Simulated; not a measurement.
Someone proposes this structure and relaxes it. SbCl2 (intended: SMILES [Cl][Sb][Cl]), every atom displaced at random, sigma 0.30 A.

```xyz
3

Sb     0.4563     0.0679     0.8413
Cl     1.0704     0.5895    -1.7107
Cl    -1.5267    -0.6573     0.8695
```
Charge 0, spin multiplicity 2.

**Question.** What does the optimisation end at, by B3LYP (VWN5)/def2-TZVP with def2 ECPs, unrestricted?

**Answer.** After 6 energy evaluations the energy has fallen by 91.7 kJ/mol and the intended bonds are there. The end point (C2v): minimum.

Final geometry:
```xyz
3

Sb     0.6403     0.1421     0.7793
Cl     0.9430     0.5227    -1.5359
Cl    -1.5833    -0.6647     0.7567
```

At the end point <S²> = 0.75. Spin–orbit coupling is left out, which matters for heavy atoms. Bonds are judged by distance (1.2 times the sum of covalent radii, 1.32 for bridging hydrogen, 1.5 where pieces are held stiffly; atoms across a flat four-ring of two O, N, S or halogen bridges, and doubly bridged s-block atoms, are not joined).
